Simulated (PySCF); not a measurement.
**Cost of excited-state runs on `C1[C@H](C=C)O/C1=C/C`, C$_{7}$H$_{10}$O**

Atoms are numbered as in `[CH2:1]=[CH:2][C@H:3]1[CH2:4]/[C:5](=[CH:6]\[CH3:7])[O:8]1`. Hydrogens are named by the atom that carries them. Ha(C4) is cis to C2 on the ring; Ha(C1) is cis to C3; Hb(C4) is trans to C2 on the ring; Hb(C1) is trans to C3.

PySCF with density fitting, on 1 thread of an Arm Neoverse V2, shared host. Command: `OMP_NUM_THREADS=1 python excited_run.py task.json out`

**Question.** How long does each of these runs take, and how much memory?
- excited states, CAM-B3LYP/3-21G; Tamm-Dancoff; spin-orbit couplings; 8 states; 5 triplets; quadratic response for 4 states; IEF-PCM dimethylsulfoxide; core not frozen
- excited states, CAM-B3LYP/6-31++G**; Tamm-Dancoff; spin-orbit couplings; 1 states; 5 triplets; quadratic response for 4 states; IEF-PCM benzene; guess atom
- excited states, CAM-B3LYP/cc-pVDZ; Tamm-Dancoff; spin-orbit couplings; 2 states; 5 triplets; quadratic response for 4 states; core not frozen
- excited states, CAM-B3LYP/def2-SVP; Tamm-Dancoff; spin-orbit couplings; 8 states; 5 triplets; quadratic response for 4 states
- excited states, CAM-B3LYP/def2-SVPD; Tamm-Dancoff; spin-orbit couplings; 8 states; 5 triplets; quadratic response for 4 states
- excited states, LC-wPBE/cc-pVDZ; Tamm-Dancoff; spin-orbit couplings; 2 states; 5 triplets; quadratic response for 4 states

**Answer.** 
| run | level | basis functions | wall time | peak memory (GiB) |
| --- | --- | --- | --- | --- |
| excited states | CAM-B3LYP/3-21G | 92 | 15 s | 0.73 |
| excited states | CAM-B3LYP/6-31++G** | 204 | 35 s | 1.1 |
| excited states | CAM-B3LYP/cc-pVDZ | 162 | 26 s | 0.83 |
| excited states | CAM-B3LYP/def2-SVP | 162 | 25 s | 0.84 |
| excited states | CAM-B3LYP/def2-SVPD | 243 | 48 s | 1.1 |
| excited states | LC-wPBE/cc-pVDZ | 162 | 32 s | 0.77 |

Times from a shared host are rough.
